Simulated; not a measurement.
CH4AlFO. The species carries charge 0 and has multiplicity 1. The bonds changed during the relaxation, so this is another structure than the one it started from.

Cartesian coordinates in Å:
```
O 0.200 0.771 -0.735
C 0.943 -0.171 0.211
Al -0.932 -0.602 0.039
F -1.916 0.122 1.166
H 0.207 1.675 -0.406
H 1.300 0.394 1.071
H 1.772 -0.594 -0.350
H -1.573 -1.595 -0.996
```

Problem. What are the harmonic wavenumbers in cm⁻¹ at PBE0-D4/def2-TZVP (finite differences of forces, unscaled)? (An estimate is asked.)

Solution. The calculation gave: 155, 202, 360, 439, 523, 581, 641, 678, 821, 848, 1016, 1165, 1235, 1448, 1979, 3111, 3192, 3860.

Problem. Is this a minimum?

Solution. Yes, all 18 modes are real.

Problem. Give the ideal-gas thermochemistry at 298.15 K and 1 bar (rigid rotor, harmonic oscillator; point group C1, symmetry number 1).

Solution. Zero-point energy 133.1 kJ/mol; H(298) − E = 150.0 kJ/mol; entropy 305.2 J/(mol·K), of which translation 163.2, rotation 104.2, vibration 37.8; G(298) − E = 59.0 kJ/mol.

Problem. Rotational constants (cm⁻¹)?

Solution. 0.3991, 0.1373, 0.1318.

Wall times of runs on this molecule (8 atoms): PBE0-D4/def2-TZVP relaxation, 35 s; PBE0-D4/def2-TZVP vibrational analysis, 39 s. They ran on 2 threads of AMD EPYC 9B45. The hosts were shared with other jobs. The program was a development build.
